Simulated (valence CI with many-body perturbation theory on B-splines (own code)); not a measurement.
## Ac VIII: electric-dipole lines

Method: relativistic CI+MBPT: four valence electrons over a frozen Dirac-Fock core [Xe] 4f14 5d10, radial functions for each j: 11 s, 11 p, 9 d, 7 f, 5 g, 2 h, 1 i, with the one-electron correlation potential Σ1, the two-electron term Σ2, the three-electron term Σ3, Breit, model QED; selected CI, second order for the rest, scaled by the run's own slope (own B-spline code, finite nucleus).

No measured levels were compared; by estimate levels hold to about 250 cm⁻¹ or 0.2 % of their energy and the worst to 1 %, as in measured heavy ions of charge 2 to 7; those with d or f electrons hold less well. Core correlation moves these levels by up to 16000 cm⁻¹, and in measured spectra 5 to 20 % of such shifts remained as error; rates that hang on mixing are uncertain with them.

Lines 51 to 100 of 231 in falling wavelength, among levels below 406070 cm⁻¹, chosen from the strongest by gf and those to the six lowest levels. Wavelengths and rates use the calculated energies, so an error of 500 cm⁻¹ moves a line at 81.58 nm by 0.41 % and its rate by three times that or more. Electric multipoles are in the length gauge, E1 and E2 with the static RPA response of the core. Weak lines are less certain than strong ones. Lines between different terms over intervals too small for the method are left out, as are lines whose strength nearly cancels. Where a level lies close to another of its J and parity, the split of strength between their lines is uncertain. The highest levels of a list are the least certain.

Levels are named by their leading jj configuration (3d3/2^4 stands for four electrons in 3d with j = 3/2), which in mixed levels can hold well under half, so a name can repeat and another be missing. Letters in brackets count levels of one name in rising energy.

| λ vac (nm) | Upper | Lower | A (s⁻¹) | S (a.u.) |
| --- | --- | --- | --- | --- |
| 81.58 | (5f5/2 6s 6p1/2 6p3/2) J=4 [b] | (5f7/2 6s^2 6p3/2) J=4 | 1.33e+08 | 3.21e-01 |
| 81.06 | (5f5/2 5f7/2 6s^2) J=1 | (6s^2 6p1/2 6d5/2) J=2 | 3.16e+08 | 2.49e-01 |
| 80.53 | (5f5/2 6s 6p1/2^2) J=2 | (5f5/2 6s^2 6p1/2) J=2 | 2.17e+08 | 2.79e-01 |
| 80.04 | (5f5/2 6s 6p1/2 6p3/2) J=5 | (5f7/2 6s^2 6p3/2) J=4 | 2.90e+08 | 8.08e-01 |
| 79.82 | (5f5/2 6s 6p1/2^2) J=3 | (5f7/2 6s^2 6p1/2) J=4 | 1.91e+08 | 3.36e-01 |
| 79.73 | (5f7/2 6s 6p1/2 6p3/2) J=2 [a] | (5f7/2 6s^2 6p3/2) J=3 | 1.91e+08 | 2.39e-01 |
| 79.35 | (5f7/2 6s 6p1/2 6p3/2) J=6 | (5f7/2 6s^2 6p3/2) J=5 | 2.52e+08 | 8.09e-01 |
| 79.35 | (6s^2 6p1/2 7p1/2) J=1 | (6s^2 6p1/2 6d3/2) J=2 | 3.73e+09 | 2.76e+00 |
| 79.07 | (5f5/2 6s 6p1/2 6p3/2) J=3 [b] | (5f5/2 6s^2 6p3/2) J=2 | 1.31e+08 | 2.23e-01 |
| 79.06 | (5f5/2 6s 6p1/2^2) J=3 | (5f5/2 6s^2 6p1/2) J=2 | 2.50e+08 | 4.27e-01 |
| 79.06 | (5f5/2 6s 6p1/2 6p3/2) J=4 [b] | (5f5/2 6s^2 6p3/2) J=3 | 2.48e+08 | 5.45e-01 |
| 79.01 | (6s 6p1/2 6p3/2^2) J=3 | (6s^2 6p3/2^2) J=2 | 2.24e+08 | 3.82e-01 |
| 78.96 | (5f5/2 6s 6p1/2 6p3/2) J=1 [b] | (5f5/2 6s^2 6p3/2) J=1 | 3.07e+08 | 2.24e-01 |
| 78.94 | (5f7/2 6s 6p1/2 6p3/2) J=2 [a] | (5f5/2 6s^2 6p3/2) J=2 | 1.33e+08 | 1.61e-01 |
| 78.36 | (6s 6p1/2^2 6p3/2) J=2 | (6s^2 6p1/2 6p3/2) J=2 | 2.91e+08 | 3.46e-01 |
| 78.36 | (5f5/2 6s 6p1/2^2) J=3 | (5f7/2 6s^2 6p1/2) J=3 | 9.80e+07 | 1.63e-01 |
| 78.27 | (5f7/2 6s 6p1/2 6p3/2) J=4 | (5f7/2 6s^2 6p3/2) J=3 | 1.95e+08 | 4.16e-01 |
| 77.42 | (5f7/2 6s 6p1/2 6p3/2) J=5 [b] | (5f5/2 6s^2 6p3/2) J=4 | 3.78e+08 | 9.53e-01 |
| 77.14 | (5f5/2 6s 6p1/2 6p3/2) J=2 [b] | (5f5/2 6s^2 6p3/2) J=2 | 1.55e+08 | 1.75e-01 |
| 76.85 | (5f7/2 6s 6p1/2^2) J=4 | (5f7/2 6s^2 6p1/2) J=4 | 4.47e+08 | 9.02e-01 |
| 76.28 | (5f5/2 6s 6p1/2 6p3/2) J=4 [d] | (5f5/2 6s^2 6p3/2) J=4 | 3.18e+08 | 6.27e-01 |
| 76.27 | (5f5/2 6s 6p1/2 6p3/2) J=3 [c] | (5f7/2 6s^2 6p3/2) J=3 | 1.59e+08 | 2.44e-01 |
| 75.53 | (5f7/2 6s 6p1/2 6p3/2) J=4 | (5f7/2 6s^2 6p3/2) J=4 | 1.20e+08 | 2.30e-01 |
| 75.49 | (5f7/2 6s 6p1/2^2) J=4 | (5f7/2 6s^2 6p1/2) J=3 | 3.60e+08 | 6.87e-01 |
| 74.78 | (5f5/2 6s 6p1/2^2) J=2 | (5f5/2 6s^2 6p1/2) J=3 | 8.67e+08 | 8.95e-01 |
| 74.76 | (5f5/2 6s 6p1/2 6p3/2) J=3 [b] | (5f5/2 6s^2 6p3/2) J=3 | 2.14e+08 | 3.09e-01 |
| 74.53 | (6s 6p1/2^2 6p3/2) J=2 | (6s^2 6p1/2 6p3/2) J=1 | 3.75e+08 | 3.83e-01 |
| 74.06 | (6s 6p1/2 6p3/2^2) J=1 [a] | (6s^2 6p3/2^2) J=0 | 2.07e+08 | 1.24e-01 |
| 73.51 | (5f5/2 6s 6p1/2^2) J=3 | (5f5/2 6s^2 6p1/2) J=3 | 4.04e+08 | 5.54e-01 |
| 73.26 | (6s^2 6p1/2 6d3/2) J=1 | (6s^2 6p3/2^2) J=2 | 1.87e+07 | 1.09e-02 |
| 73.04 | (5f5/2 6s 6p1/2 6p3/2) J=2 [b] | (5f5/2 6s^2 6p3/2) J=3 | 3.28e+08 | 3.16e-01 |
| 71.86 | (6s 6p1/2^2 6d3/2) J=1 | (6s^2 6p1/2 6d3/2) J=2 | 1.15e+09 | 6.30e-01 |
| 71.60 | (5f5/2 6s 6p1/2 6p3/2) J=3 [c] | (5f5/2 6s^2 6p3/2) J=3 | 5.03e+08 | 6.38e-01 |
| 70.99 | (5f7/2 6s 6p1/2^2) J=4 | (5f5/2 6s^2 6p1/2) J=3 | 3.70e+04 | 5.87e-05 |
| 70.87 | (6s 6p1/2^2 6d3/2) J=2 | (6s^2 6p1/2 6d3/2) J=2 | 5.45e+08 | 4.78e-01 |
| 70.73 | (5f7/2 6s 6p1/2^2) J=3 | (5f7/2 6s^2 6p1/2) J=4 | 5.32e+08 | 6.50e-01 |
| 70.41 | (5f5/2 6s 6p1/2 6p3/2) J=4 [c] | (5f5/2 6s^2 6p3/2) J=3 | 2.06e+08 | 3.19e-01 |
| 70.13 | (5f7/2 6s 6p1/2^2) J=3 | (5f5/2 6s^2 6p1/2) J=2 | 2.29e+08 | 2.72e-01 |
| 69.95 | (6s^2 6p3/2 6d3/2) J=3 | (5f7/2 6s^2 6p1/2) J=4 | 1.16e+08 | 1.37e-01 |
| 69.80 | (6s^2 6p1/2 6d5/2) J=2 | (6s^2 6p3/2^2) J=2 | 1.12e+07 | 9.41e-03 |
| 69.72 | (6s 6p1/2 6p3/2^2) J=1 [b] | (6s^2 6p3/2^2) J=0 | 2.47e+08 | 1.24e-01 |
| 69.71 | (5f5/2 6s 6p1/2 6p3/2) J=4 [d] | (5f7/2 6s^2 6p3/2) J=4 | 3.52e+08 | 5.30e-01 |
| 69.67 | (6s^2 6p1/2 6d5/2) J=3 | (6s^2 6p3/2^2) J=2 | 1.99e+08 | 2.33e-01 |
| 69.58 | (5f7/2 6s 6p1/2^2) J=3 | (5f7/2 6s^2 6p1/2) J=3 | 2.25e+08 | 2.62e-01 |
| 67.97 | (6s^2 6p3/2 6d5/2) J=2 | (5f5/2 6s^2 6p1/2) J=3 | 2.12e+05 | 1.64e-04 |
| 67.77 | (5f7/2 6s 6p1/2 6p3/2) J=2 [b] | (5f5/2 6s^2 6p3/2) J=3 | 1.77e+08 | 1.36e-01 |
| 67.08 | (6s 6p1/2^2 6p3/2) J=1 | (6s^2 6p1/2 6p3/2) J=2 | 1.18e+09 | 5.25e-01 |
| 66.17 | (6s^2 6p3/2 6d5/2) J=4 | (5f5/2 6s^2 6p1/2) J=3 | 3.39e+04 | 4.37e-05 |
| 66.11 | (6s^2 6p3/2 6d3/2) J=2 | (5f5/2 6s^2 6p1/2) J=3 | 5.67e+06 | 4.04e-03 |
| 65.74 | (6s 6p1/2 6p3/2^2) J=1 [a] | (6s^2 6p3/2^2) J=2 | 4.54e+08 | 1.91e-01 |

The calculation behind this took 7.7 min of wall time on one thread of Intel Xeon at 2.3 GHz. The host was shared with other jobs.
